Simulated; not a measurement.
Polarisability of the mendelevium ion Md2+, [Rn] 5f13, at imaginary frequency. Method: non-relativistic Kohn-Sham, PBE, spin-unpolarised, spherical densities, point nucleus; relativity is left out, which matters for an element this heavy; computed with a radial shooting solver on a logarithmic mesh with Libxc functionals. Response by self-consistent Sternheimer equations with the Hartree and adiabatic LDA kernel.

w (hartree)  alpha1(iw) (bohr^3)
0.00266                    8.260
0.0143                     8.258
0.0360                     8.250
0.0697                     8.222
0.118                      8.151
0.186                      7.999
0.280                      7.699
0.413                      7.164
0.605                      6.305
0.892                      5.103
1.35                       3.693
2.12                       2.338
3.59                       1.247
6.94                      0.5002
17.5                      0.1158

Static values: alpha1 = 8.260 bohr^3 (1.224 angstrom^3; uncoupled 17.10). C6 = 63.48, triple-dipole C9 = 366.0 atomic units. One-pole (London) frequency 4 C6 / (3 alpha1^2) = 1.241 hartree, against 1.025 for minus the highest occupied eigenvalue.

Cost: the calculation behind this took 0.82 s of wall time on one thread (processor not recorded).
